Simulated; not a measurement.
Exchange energies: the exact (Fock) value of the Kohn-Sham orbitals and density-functional approximations, in hartree. Species: Tl+ [Hg]; Cs4+ [Kr] 4d10 5s2 5p3; N [He] 2s2 2p3; Ra2+ [Rn]; Be [He] 2s2. All-electron calculation, non-relativistic Kohn-Sham, exchange-only B88, spin-polarised, spherical densities, point nucleus. Program: a radial shooting solver on a logarithmic mesh with Libxc functionals. Every spin shell is full or empty, so the densities are truly spherical. Functionals are evaluated on that one density, not self-consistently.

\begin{tabular}{lrrrrr}
functional & Tl+ & Cs4+ & N & Ra2+ & Be \\ \hline
exact & -351.830 & -182.881 & -6.56478 & -401.072 & -2.65577 \\
LDA & -338.58 & -174.28 & -5.8746 & -386.27 & -2.3064 \\
PBE & -350.67 & -182.10 & -6.5254 & -399.54 & -2.6302 \\
PBEsol & -345.59 & -178.85 & -6.2803 & -393.95 & -2.5132 \\
PW91 & -352.03 & -182.86 & -6.5501 & -401.06 & -2.6395 \\
OPTX & -358.59 & -185.31 & -6.5702 & -408.90 & -2.6573 \\
SOGGA & -345.56 & -178.83 & -6.2742 & -393.92 & -2.5093 \\
B86b & -351.87 & -182.85 & -6.5753 & -400.86 & -2.6534 \\
G96 & -353.50 & -183.53 & -6.5691 & -402.78 & -2.6510 \\
EV93 & -350.06 & -182.25 & -6.7778 & -398.72 & -2.7861 \\
APBE & -352.73 & -183.40 & -6.6167 & -401.80 & -2.6726 \\
TPSS & -350.36 & -182.29 & -6.5997 & -399.10 & -2.6690 \\
revTPSS & -348.70 & -181.17 & -6.5729 & -397.31 & -2.6640 \\
\end{tabular}

Timing: 5 timed runs behind this took 0.06 to 0.22 s of wall time each (median 0.16 s), on one thread (processor not recorded).
